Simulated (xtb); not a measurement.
CH₃BO, charge +1, doublet, geometry from GFN2-xTB (a state made from the parent by changing its charge; the spin is typed, not shown lowest); GFN-FF (xtb).

Input for xtb:
```
$ xtb mol.xyz --gfnff --chrg 1 --uhf 1 --json

# file mol.xyz
6

B     -1.21961572    -0.11677720    -0.41183083
H     -1.80459620    -0.74642387     0.41794862
H     -1.50198454     0.91246040    -0.94860716
H     -1.63352169    -0.78347058    -1.31279656
O      1.23323874     0.14363075     0.44744548
C      0.19537852     0.00871234     0.05384089
```

It wrote (shortened):

```
   ID    Z sym.   atoms
    1    5 B      1
    2    1 H      2-4
    3    8 O      5
    4    6 C      6

           -------------------------------------------------
          |                Calculation Setup                |
           -------------------------------------------------

          ==================== Thresholds ====================
          CN  :   150.00000
          rep :   500.00000
          disp:  2500.00000
          HB1 :   250.00000
          HB2 :   450.00000

          Pauling EN used:
          Z : 1  EN :  2.20
          Z : 5  EN :  2.04
          Z : 6  EN :  2.55
          Z : 8  EN :  3.44
          electric field strengths (au): 0.000

           -------------------------------------------------
          |           Force Field Initialization            |
           -------------------------------------------------

          distances ...
          ----------------------------------------
          generating topology and atomic info file ...
          pair mat ...
          computing topology distances matrix with Floyd-Warshall algo ...
          making topology EEQ charges ...
          #fragments for EEQ constrain: 1
          ----------------------------------------
          generating topology and atomic info file ...
          pair mat ...
          computing topology distances matrix with Floyd-Warshall algo ...
          making topology EEQ charges ...
          #fragments for EEQ constrain: 1
          rings ...
          # BATM   6
          # H in HB   3
          doing iterative Hueckel for 1 subsystem(s) ...

  atom   neighbors  erfCN metchar sp-hybrid imet pi  qest     coordinates
    1  B       4    3.44   0.03         3    0    0  -0.074   -2.304740   -0.220677   -0.778247
    2  H       1    0.95   0.02         0    0    0   0.297   -3.410193   -1.410537    0.789808
    3  H       1    0.95   0.02         0    0    0   0.297   -2.838339    1.724300   -1.792608
    4  H       1    0.95   0.02         0    0    0   0.297   -3.086909   -1.480545   -2.480826
    5  O       1    0.98   0.00         2    0    1  -0.123    2.330483    0.271423    0.845549
    6  C       2    1.92   0.00         1    0    1   0.306    0.369212    0.016464    0.101745

          #atoms :   6
          #bonds :   5
          #angl  :   7
          #tors  :   0
          #nmol  :   1
          #optfrag :   1
           -------------------------------------------------
          |                   G F N - F F                   |
          |          A general generic force-field          |
          |                  Version 1.0.3                  |
           -------------------------------------------------
          Number of HB bonds (bound hydrogen)     0
          Number of HB bonds (unbound hydrogen)   0
          Number of XB bonds                      0

         :::::::::::::::::::::::::::::::::::::::::::::::::::::
         ::                     SUMMARY                     ::
         :::::::::::::::::::::::::::::::::::::::::::::::::::::
         :: total energy               0.642980643920 Eh    ::
         :: gradient norm              0.066355362464 Eh/a0 ::
         ::.................................................::
         :: bond energy               -0.839015127270 Eh    ::
         :: angle energy               0.010458250663 Eh    ::
         :: torsion energy             0.000000000000 Eh    ::
         :: repulsion energy           0.056621705746 Eh    ::
         :: electrostat energy         1.416066113561 Eh    ::
         :: dispersion energy         -0.001150190364 Eh    ::
         :: HB energy                  0.000000000000 Eh    ::
         :: XB energy                  0.000000000000 Eh    ::
         :: bonded atm energy         -0.000000108416 Eh    ::
         :: external energy            0.000000000000 Eh    ::
         :: add. restraining           0.000000000000 Eh    ::
         :: total charge               1.000000000000 e     ::
         :::::::::::::::::::::::::::::::::::::::::::::::::::::

           -------------------------------------------------
          |                Property Printout                |
           -------------------------------------------------

molecular dipole:
                 x           y           z       tot (Debye)
 q only:       -2.861      -0.357      -1.067       7.814

           -------------------------------------------------
          | TOTAL ENERGY                0.642980643920 Eh   |
          | GRADIENT NORM               0.066355362464 Eh/α |
           -------------------------------------------------
########################################################################
[WARNING] Runtime exception occurred
-1- gfnff_setup: Could not read topology file.
########################################################################

normal termination of xtb
```
